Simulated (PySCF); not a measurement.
Species: C₅H₁₃PSSi.
Atom-mapped SMILES: `[SiH3:1][CH2:2][P:3]1[CH2:4][CH2:5][S:6][CH2:7][CH2:8]1` (hydrogens: H9, H10, H11 on Si1; H12, H13 on C2; H14, H15 on C4; H16, H17 on C5; H18, H19 on C7; H20, H21 on C8)

The same species was optimised twice, with GFN2-xTB and with PBE0-D3(BJ)/def2-SVP (PySCF), and the same property calculations (PySCF, gas phase) were run on both structures.

| coordinate | GFN2-xTB | PBE0-D3(BJ)/def2-SVP | change |
| --- | --- | --- | --- |
| Si1–C2 (Å) | 1.906 | 1.887 | -0.019 |
| P3–C8 (Å) | 1.868 | 1.862 | -0.006 |
| C2–P3 (Å) | 1.847 | 1.853 | +0.006 |
| S6–C7 (Å) | 1.820 | 1.815 | -0.005 |
| C4–C5 (Å) | 1.519 | 1.524 | +0.005 |
| C5–S6 (Å) | 1.820 | 1.815 | -0.005 |
| C7–C8 (Å) | 1.519 | 1.523 | +0.004 |
| P3–C4 (Å) | 1.863 | 1.861 | -0.002 |
| C2–P3–C8 (°) | 98.2 | 100.0 | +1.8 |
| S6–C7–C8 (°) | 111.9 | 113.6 | +1.7 |
| C4–C5–S6 (°) | 112.2 | 113.9 | +1.7 |
| C4–P3–C8 (°) | 96.6 | 98.1 | +1.5 |
| C2–P3–C4 (°) | 98.9 | 100.4 | +1.5 |
| Si1–C2–P3 (°) | 112.9 | 114.3 | +1.4 |
| C5–S6–C7 (°) | 98.8 | 99.9 | +1.1 |
| P3–C8–C7 (°) | 111.1 | 111.6 | +0.5 |
| Si1–C2–P3–C4 (°) | -74 | -73 | +1 |

Rotational constants: A = 2795, B = 616.2, C = 545.0 MHz (GFN2-xTB) against A = 2803, B = 606.9, C = 535.5 MHz (PBE0-D3(BJ)/def2-SVP). Point groups within 0.08 Å: C1 and C1.

On the GFN2-xTB structure: HOMO (eV) -6.38 [PBE0/pcSseg-1]; LUMO (eV) 0.52 [PBE0/pcSseg-1]; dipole (D) 1.15 [PBE0/pcSseg-1]; GIAO shielding of Si1 (ppm) 427.7 [PBE0/pcSseg-1]; GIAO shielding of C2 (ppm) 174.1 [PBE0/pcSseg-1]; GIAO shielding of P3 (ppm) 376.7 [PBE0/pcSseg-1]; GIAO shielding of C4/C8 (mean) (ppm) 148.7 [PBE0/pcSseg-1]; GIAO shielding of C5/C7 (mean) (ppm) 151.8 [PBE0/pcSseg-1]; GIAO shielding of S6 (ppm) 479.5 [PBE0/pcSseg-1].

Question: What do these properties become on the PBE0-D3(BJ)/def2-SVP structure?

Answer: 
```json
{"property": "HOMO (eV)", "level": "PBE0/pcSseg-1", "on GFN2-xTB": "-6.38", "on PBE0-D3(BJ)/def2-SVP": "-6.44", "change": "-0.06"}
{"property": "LUMO (eV)", "level": "PBE0/pcSseg-1", "on GFN2-xTB": "0.52", "on PBE0-D3(BJ)/def2-SVP": "0.56", "change": "+0.04"}
{"property": "dipole (D)", "level": "PBE0/pcSseg-1", "on GFN2-xTB": "1.15", "on PBE0-D3(BJ)/def2-SVP": "1.11", "change": "-0.04"}
{"property": "energy, GFN2-xTB geometry as zero (kcal/mol)", "level": "PBE0/pcSseg-1", "on GFN2-xTB": "0.0", "on PBE0-D3(BJ)/def2-SVP": "-1.7", "change": "-1.7"}
{"property": "GIAO shielding of Si1 (ppm)", "level": "PBE0/pcSseg-1", "on GFN2-xTB": "427.7", "on PBE0-D3(BJ)/def2-SVP": "423.7", "change": "-4.0"}
{"property": "GIAO shielding of C2 (ppm)", "level": "PBE0/pcSseg-1", "on GFN2-xTB": "174.1", "on PBE0-D3(BJ)/def2-SVP": "174.4", "change": "+0.3"}
{"property": "GIAO shielding of P3 (ppm)", "level": "PBE0/pcSseg-1", "on GFN2-xTB": "376.7", "on PBE0-D3(BJ)/def2-SVP": "373.2", "change": "-3.5"}
{"property": "GIAO shielding of C4/C8 (mean) (ppm)", "level": "PBE0/pcSseg-1", "on GFN2-xTB": "148.7", "on PBE0-D3(BJ)/def2-SVP": "150.1", "change": "+1.4"}
{"property": "GIAO shielding of C5/C7 (mean) (ppm)", "level": "PBE0/pcSseg-1", "on GFN2-xTB": "151.8", "on PBE0-D3(BJ)/def2-SVP": "151.8", "change": "0.0"}
{"property": "GIAO shielding of S6 (ppm)", "level": "PBE0/pcSseg-1", "on GFN2-xTB": "479.5", "on PBE0-D3(BJ)/def2-SVP": "494.4", "change": "+14.9"}
```

The heavy atoms differ by 0.029 Å rms after alignment. Among bonds between heavy atoms Si1–C2 changes most (-0.019 Å). Changes are differences of the printed values. Neither structure is proved a minimum here.

Wall-clock times with 21 atoms in the input: PBE0/pcSseg-1 NMR shielding (2 runs), 44 s to 2.1 min each; PBE0-D3(BJ)/def2-SVP geometry optimisation, 1.7 min. They ran on one thread of Arm Neoverse V1 (where recorded). This isn't a like-for-like benchmark. Some hosts were shared, so the times are rough.
